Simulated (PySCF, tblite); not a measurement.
Isomers of C5H7FSi2. Level: GFN2-xTB in tblite, geometry and Hessian alike; calculated harmonic values, unscaled, isolated species. Errors from tens to a few hundred cm⁻¹ against measured bands are possible. Modes of hydrogen on silicon can be 10 to 20 % off. One conformer each.

Electronic energies: PBE0/pcSseg-1 single points on the GFN2-xTB geometries (PySCF, gas phase).

```csv
SMILES,"electronic energy, lowest = 0 (kJ/mol)"
C#C[SiH2][SiH2]C#CCF,236.9
CC#C[SiH2]C#C[SiH2]F,0.0
FCC#C[SiH2]C#C[SiH3],210.6
C#C[C@@H]1[SiH2][SiH2]C=C1F,124.4
```

Q: How do GFN2-xTB zero-point energies change the relative energies?

A: 
```csv
SMILES,ZPE (kJ/mol),of it from modes above 1550 cm⁻¹,electronic (kJ/mol),"with ZPE, lowest = 0 (kJ/mol)",lowest mode (cm⁻¹),rings
CC#C[SiH2]C#C[SiH2]F,238.3,135.5,0.0,0.0,5i,0
C#C[C@@H]1[SiH2][SiH2]C=C1F,241.7,132.8,124.4,127.9,32,1
FCC#C[SiH2]C#C[SiH3],229.9,129.2,210.6,202.3,12i,0
C#C[SiH2][SiH2]C#CCF,234.6,134.4,236.9,233.2,10,0
```

The zero-point energies span 11.8 kJ/mol, from `FCC#C[SiH2]C#C[SiH3]` to `C#C[C@@H]1[SiH2][SiH2]C=C1F`. Slightly imaginary modes are left out of the zero-point energy: `CC#C[SiH2]C#C[SiH2]F` 4.5i cm⁻¹ and `FCC#C[SiH2]C#C[SiH3]` 12.4i, 4.5i cm⁻¹. The order is unchanged.

Q: And how do the electronic energies of GFN2-xTB itself compare?

A: `CC#C[SiH2]C#C[SiH2]F` 0.0; `C#C[C@@H]1[SiH2][SiH2]C=C1F` 127.5; `FCC#C[SiH2]C#C[SiH3]` 195.9; `C#C[SiH2][SiH2]C#CCF` 252.3 kJ/mol, lowest = 0. Against the energies above, taken from the same isomer `CC#C[SiH2]C#C[SiH2]F`, the largest difference is 15.4 kJ/mol.

Wall time of the runs with 15 atoms in the input: PBE0/pcSseg-1 NMR shielding in PySCF (4 runs), 29 to 53 s each. They ran on one thread of Arm Neoverse N1 or Arm Neoverse V2. The times give a sense of scale. The hosts were shared with other jobs.
